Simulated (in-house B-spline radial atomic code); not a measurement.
Whole-atom quantities along the 71-electron series, configuration 1s2 2s2 2p6 3s2 3p6 3d10 4s2 4p6 4d10 4f14 5s2 5p6 5d3/2(3). Breit and QED terms are first order and not part of the total energy; the density at the nucleus is averaged over the nuclear charge. Computed with a radial B-spline atomic code at the basis-set limit: Dirac-Hartree-Fock, jj configuration that fills j = l - 1/2 first, finite nuclei.

For ions that NIST doesn't list, the configuration is carried over from the isoelectronic series.

```csv
ion,Z,E/Z² (Eh),Σ<r²> (bohr²),n(0)/Z³ (bohr⁻³),Lamb diamagnetic shielding (ppm),repulsion over attraction,Breit energy (eV),vacuum polarisation (eV)
Cn41+,112,-3.7058,5.4173,20.611,19834,0.095612,2088.59,-789.63
Fl43+,114,-3.7521,5.098,23.285,20646.9,0.092872,2243.15,-903.87
Mc44+,115,-3.7759,4.9482,24.839,21074.5,0.091493,2324.71,-968.13
Lv45+,116,-3.8001,4.8044,26.433,21515.2,0.090117,2409.14,-1036.85
Ts46+,117,-3.8247,4.6664,28.209,21972.5,0.088733,2496.79,-1111.42
Og47+,118,-3.8499,4.5339,30.127,22446.3,0.087345,2587.75,-1191.97
```

Question: With what power of Z does the column «Breit energy (eV)» change over this range?

Answer: A fit of the logarithm of its size against log Z from Z = 112 to 118 has slope 4.11.

Timing: 6 timed runs behind this took 0.73 to 1.1 s of wall time each (median 1 s), on one thread (processor not recorded).
